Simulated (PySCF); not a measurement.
## Spinor energies of Ra⁶⁰⁺ (radium, charge +60)

Start: [Ar] 3d10. Calculated with PySCF 2.14 in an even-tempered Gaussian basis (15 s from 19 bohr⁻², ratio 2.8; 13 p from 24 bohr⁻², ratio 2.8; 8 d from 24 bohr⁻², ratio 2.8; 3 f from 89 bohr⁻², ratio 3): generalised Hartree-Fock with the X2C-1e Hamiltonian and a Gaussian nucleus; one run each with spin-orbit coupling (SO) switched off, then screened by Boettger's factors.

```tsv
spinor shell	electrons	ε, spin-free (eV)	ε, screened SO (eV)	weight of nominal j (screened SO)	rms radius, screened SO (bohr)
1s1/2	2	-108251.5	-108196.2	1.000	0.0163
2s1/2	2	-22992.6	-22976.3	1.000	0.0660
2p1/2	2	-19988.5	-22254.5	1.000	0.0554
2p3/2	4	-19988.5	-19158.2	1.000	0.0644
3s1/2	2	-8280.8	-8276.4	1.000	0.165
3p1/2	2	-7413.5	-7960.4	1.000	0.157
3d3/2	4	-6634.7	-6728.4	1.000	0.150
3d5/2	6	-6634.7	-6571.4	1.000	0.154
```

Problem. Where does 3p3/2 lie, and what is the 3p spin-orbit splitting (screened SO)?

Solution. At -7208.4 eV, 752.03 eV above 3p1/2.

```csv
quantity,spin-free,screened SO
E (hartree),-21892.56718,-21951.56869
M_J,0,0
⟨J²⟩,0.000,0.000
⟨L²⟩,0.000,0.137
⟨S²⟩,0.000,0.137
```

Breit and QED terms are absent; they matter most for the inner s and p1/2 levels.

Densities and radii are taken from the X2C orbitals without a picture-change correction, which distorts them close to the nucleus.

Without spin-orbit coupling the j labels of p, d and f shells carry no meaning; the spin-free column gives the mean over the occupied spinors of each nl shell.
